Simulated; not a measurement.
Reactions of `BNC(=N)F`.

Program: an electronic-structure code. Geometries: PBE0-D4/def2-TZVP. ΔE: electronic, gas phase. CBS: MP2 limit from def2 TZ/QZ plus the TZ coupled-cluster correction, frozen cores. This one scheme is used for every species. DFT in def2-TZVPP. B3LYP here is the variant with VWN-RPA as its local correlation; programs differ in this. For Br, Ge outer-core shells are correlated without core-valence functions, which leaves a few kJ/mol of doubt a bond. Scalar relativity is left out up to krypton. One conformer a species, not always the lowest. Close contacts that the SMILES don't draw, and that count in the energies: S···B 2.14 Å in `BCSBO`.

```
                                               reaction  B3LYP-D4 (kJ/mol)  ωB97M-V (kJ/mol)  CCSD/CBS(def2) (kJ/mol)  PBE-D4 (kJ/mol)
          `BNC(=N)F` + `OB1CO1` → `BOB1CO1` + `N=C(N)F`                  5                 7                        5               12
                        `BNC(=N)F` + H₂ → `N=CF` + `BN`                -38               -39                      -46              -34
`BNC(=N)F` + `C[SiH](O)Br` → `BO[SiH](C)Br` + `N=C(N)F`                -16               -13                      -13              -11
              `BNC(=N)F` + `CSBO` → `BCSBO` + `N=C(N)F`                 99                92                      100               79
          `BNC(=N)F` + `CC(O)F` → `BOC(C)F` + `N=C(N)F`                -15               -13                      -12              -12
 `BNC(=N)F` + `[NH2][GeH3]` → `B[NH][GeH3]` + `N=C(N)F`                -26               -26                      -23              -27
                    `BNC(=N)F` + H₂S → `N=C(F)S` + `BN`                 16                19                       21                8
            `BNC(=N)F` + `CSC=N` → `BN=CSC` + `N=C(N)F`                 -6                 5                       11              -13
```

Task: Give the CCSD(T)/CBS values in the same order. (Estimate.)

Result: The calculation gave: 7, -42, -12, 93, -11, -23, 17, 9 kJ/mol.

Largest T1 diagnostic: 0.015, for `BN=CSC`.

Wall times of runs on species here (2 to 11 atoms): PBE-D4/def2-TZVPP single point (19 runs), 0.1 to 11 s each; PBE0-D4/def2-TZVPP single point (19 runs), 0.05 to 10 s each; B97M-V/def2-TZVPP single point (15 runs), 0.15 to 19 s each; wB97M-V/def2-TZVPP single point (19 runs), 0.15 to 25 s each; PBE0-D4/def2-TZVP vibrational analysis (15 runs), 0.15 s to 3.9 min each; CCSD(T)/def2-TZVPP single point (19 runs), 0.1 s to 3 min each. They ran on 2 to 4 threads of various AMD EPYC, Arm Neoverse and Intel Xeon processors (where recorded). Some hosts were shared, so the times are rough. The program was a development build.
